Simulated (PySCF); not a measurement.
## Telling isomers of C8H7N apart by NMR

All values are calculated (PySCF 2.14.0 with density-fitted response routines): GFN2-xTB geometry, GIAO PBE0/pcSseg-1 shieldings. Isolated molecule, non-relativistic, single conformer, one averaged value for each set of equivalent atoms.

Scale: 1H (σref 31.72) and 13C (σref 186.93) vs TMS (reference shieldings calculated alike). Where no couplings were computed, multiplicities follow the n + 1 count of equivalent neighbours, and m marks all less simple cases (inequivalent or close neighbours, rings, F or P nearby). Shifts are as computed. Against solution values, carbons near 30 ppm lie about +3 ppm off and those near 130 ppm about +5 ppm. Of 1211 compounds with measured shifts, 218 miss one by over three times the rms of a fit or turn the order of signals round; such compounds aren't used in these exercises.

(1) Tabulate the signals of `C#C/C(C=C)=C(/C)C#N`, `C=CC=C=C/C=C/C#N`, `C=C1C=C/C1=C/CC#N`, `C#Cc1ncccc1C`, `N#CCc1ccccc1` and their relative energies.

(2) What is the quickest way to tell C#C/C(C=C)=C(/C)C#N from C#Cc1ncccc1C?

(3) What is the quickest way to tell C#C/C(C=C)=C(/C)C#N from C=CC=C=C/C=C/C#N?

(4) What is the quickest way to tell C#C/C(C=C)=C(/C)C#N from N#CCc1ccccc1?

## Answers

(1) 
```tsv
SMILES	carbon types	δC	δH	E rel. (kcal/mol)
C#C/C(C=C)=C(/C)C#N	4×C 2×CH 1×CH2 1×CH3	141.1, 136.7, 133.7, 125.6, 122.5, 99.4, 82.7, 18.6	6.77 (m, 1H), 6.49 (m, 1H), 6.02 (m, 1H), 3.31 (s, 1H), 2.18 (s, 3H)	71.4
C=CC=C=C/C=C/C#N	2×C 5×CH 1×CH2	233.7, 156.3, 138.4, 126.9, 123.3, 104.3, 103.2, 100.9	7.05 (m, 1H), 6.47 (m, 1H), 6.42 (m, 1H), 6.40 (m, 1H), 5.69 (m, 1H), 5.54 (m, 1H), 5.34 (d, 1H)	64.0
C=C1C=C/C1=C/CC#N	3×C 3×CH 2×CH2	156.4, 155.6, 154.9, 151.5, 121.3, 111.1, 104.3, 17.9	7.22 (m, 1H), 7.18 (m, 1H), 5.31 (t, 1H), 5.16 (m, 1H), 5.14 (m, 1H), 3.17 (d, 2H)	65.7
C#Cc1ncccc1C	3×C 4×CH 1×CH3	152.8, 147.1, 143.9, 141.7, 127.9, 91.9, 87.1, 23.2	8.80 (d, 1H), 7.75 (d, 1H), 7.29 (m, 1H), 3.08 (s, 1H), 2.57 (s, 3H)	35.2
N#CCc1ccccc1	2×C 5×CH 1×CH2	138.2, 135.3, 134.8, 133.9, 122.4, 25.5	7.75 (m, 2H), 7.68 (m, 1H), 7.62 (m, 2H), 3.44 (s, 2H)	0.0
```

Energies are electronic energies at PBE0/pcSseg-1 on these geometries, without zero-point or thermal terms, each for the one conformer computed, which needn't be the lowest.

(2) Both give the same number of carbon signals, but DEPT or the intensities differ. The first has a terminal =CH2 carbon at 133.7 ppm, the second an aromatic CH next to a ring nitrogen at 152.8 ppm. Their most deshielded carbons lie at 141.1 and 152.8 ppm. In the proton spectra the most deshielded non-exchanging signals are 6.77 (m, 1H) and 8.80 (d, 1H).

(3) Both give the same number of carbon signals, but DEPT or the intensities differ. The first has an allylic methyl carbon (CH3) at 18.6 ppm, the second a central carbon of an allene (C) at 233.7 ppm. Their most deshielded carbons lie at 141.1 and 233.7 ppm.

(4) Count the carbon signals: 8 against 6. The first has a terminal =CH2 carbon at 133.7 ppm, the second an sp3 CH2 on an aromatic ring at 25.5 ppm. Their most deshielded carbons lie at 141.1 and 138.2 ppm. In the proton spectra the most deshielded non-exchanging signals are 6.77 (m, 1H) and 7.75 (m, 2H).

Cost: 5 timed runs behind this (PBE0/pcSseg-1 NMR shielding; inputs of 16 atoms) needed 25 to 83 s of wall time each (median 28 s), on one thread of various Arm Neoverse and Intel Xeon processors (where recorded). Some hosts were shared with other jobs.
